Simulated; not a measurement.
Co(OMe)2 (C₂H₆CoO₂), relaxed as a doublet with UKS r2SCAN-D4/def2-SVP, starting from the r2SCAN-D4/def2-SVP geometry of the neutral quartet. Force threshold 0.02 eV/Å.

The charge 0 doublet is spin-contaminated (final ⟨S²⟩ up to 1.61, 0.75 for a pure state). At r2SCAN-D4/def2-SVP a quartet of charge 0 lies 0.76 eV below the doublet, each at its own geometry.

Start:

```xyz
11

Co   -0.036   -0.001    0.017
O     0.205   -1.643    0.408
C     0.431   -2.965    0.706
H     1.449   -3.123    1.115
H     0.332   -3.608   -0.192
H    -0.290   -3.339    1.461
O    -0.266    1.640   -0.380
C    -0.422    2.966   -0.710
H     0.333    3.291   -1.455
H    -0.315    3.621    0.178
H    -1.422    3.160   -1.147
```

Problem. Estimate the energy that the relaxation releases and the steps that it takes.

Solution. 1.2 kJ/mol, in 10 steps; 1.8 min on 4 threads of AMD EPYC 9R14 on a shared host. No frequencies were taken in this run, so the end may be a saddle point.

Problem. Does the start keep its bonding and symmetry?

Solution. By distances, no bond broke or formed. The bond that changes most is Co1–O7, from 1.70 to 1.70 Å (atoms count from 1). Point group C2 at the start, C2 at the end, both within 0.05 Å.

Problem. Predict the relaxed structure.

Solution. 
| atom | x (Å) | y (Å) | z (Å) |
| --- | --- | --- | --- |
| Co1 | -0.013 | 0.002 | 0.016 |
| O2 | 0.045 | -1.668 | 0.340 |
| C3 | 0.396 | -2.949 | 0.691 |
| H4 | 1.419 | -2.982 | 1.121 |
| H5 | 0.386 | -3.630 | -0.184 |
| H6 | -0.294 | -3.369 | 1.450 |
| O7 | -0.066 | 1.670 | -0.311 |
| C8 | -0.393 | 2.949 | -0.695 |
| H9 | 0.272 | 3.317 | -1.502 |
| H10 | -0.319 | 3.660 | 0.151 |
| H11 | -1.434 | 3.000 | -1.077 |
Bond lengths: 2 × Co–O 1.70 Å; 2 × C–O 1.37 Å; 6 × C–H 1.11 Å.
